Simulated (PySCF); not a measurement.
SMILES Fc1cccc(I)c1, C$_{6}$H$_{4}$FI: coupling constants with relativity

Geometry:
```tsv
atom	x (Å)	y (Å)	z (Å)
F1	-1.577	-2.013	0.943
C2	-0.837	-1.007	0.483
C3	-1.416	0.245	0.323
C4	-0.626	1.286	-0.159
C5	0.717	1.083	-0.475
C6	1.266	-0.188	-0.301
I7	3.288	-0.517	-0.768
C8	0.499	-1.248	0.180
H9	-2.468	0.387	0.575
H10	-1.064	2.278	-0.292
H11	1.328	1.905	-0.851
H12	0.911	-2.247	0.323
```

[PySCF 2.14 with density-fitted X2C routines: indirect couplings; PBE/pcJ-1 (dyall-v2z on I), gas phase, Gaussian nuclear model, PBE0-D3(BJ)/def2-SVP geometry]

Non-relativistic values:
```tsv
coupling	atoms	J (Hz)
1J(127I,13C)	I7 – C6	-170.8
2J(127I,13C)	I7 – C5	3.4
2J(127I,13C)	I7 – C8	4.7
3J(127I,13C)	I7 – C4	2.4
3J(127I,1H)	I7 – H11	5.0
3J(127I,1H)	I7 – H12	5.1
4J(127I,19F)	I7 – F1	5.1
4J(127I,13C)	I7 – C3	0.9
4J(127I,1H)	I7 – H10	2.0
5J(127I,1H)	I7 – H9	1.9
```

Problem. What do scalar relativity and two-component X2C with spin–orbit coupling give?

Solution. 
```json
{"coupling": "1J(127I,13C)", "atoms": "I7 – C6", "scalar (Hz)": "-246.0", "with spin–orbit (Hz)": "-193.6"}
{"coupling": "2J(127I,13C)", "atoms": "I7 – C5", "scalar (Hz)": "-0.3", "with spin–orbit (Hz)": "-1.6"}
{"coupling": "2J(127I,13C)", "atoms": "I7 – C8", "scalar (Hz)": "0.9", "with spin–orbit (Hz)": "-0.3"}
{"coupling": "3J(127I,13C)", "atoms": "I7 – C4", "scalar (Hz)": "-1.0", "with spin–orbit (Hz)": "1.4"}
{"coupling": "3J(127I,1H)", "atoms": "I7 – H11", "scalar (Hz)": "3.5", "with spin–orbit (Hz)": "5.6"}
{"coupling": "3J(127I,1H)", "atoms": "I7 – H12", "scalar (Hz)": "3.1", "with spin–orbit (Hz)": "5.8"}
{"coupling": "4J(127I,19F)", "atoms": "I7 – F1", "scalar (Hz)": "4.9", "with spin–orbit (Hz)": "5.0"}
{"coupling": "4J(127I,13C)", "atoms": "I7 – C3", "scalar (Hz)": "1.5", "with spin–orbit (Hz)": "1.2"}
{"coupling": "4J(127I,1H)", "atoms": "I7 – H10", "scalar (Hz)": "1.5", "with spin–orbit (Hz)": "2.5"}
{"coupling": "5J(127I,1H)", "atoms": "I7 – H9", "scalar (Hz)": "2.6", "with spin–orbit (Hz)": "2.6"}
```

The largest listed coupling, 1J(127I,13C), ends at 1.13 times its non-relativistic value: scalar relativity adds -75.2 Hz and spin–orbit coupling +52.4 Hz. Couplings to strongly quadrupolar nuclei (127I) are seldom resolved in solution.

Time and hardware: 3 timed runs behind this (PBE/pcJ-1 I:dyall-v2z indirect spin-spin coupling; inputs of 12 atoms) took 30 to 86 s of wall time each, on one thread of Arm Neoverse V2. The hosts were shared with other jobs.
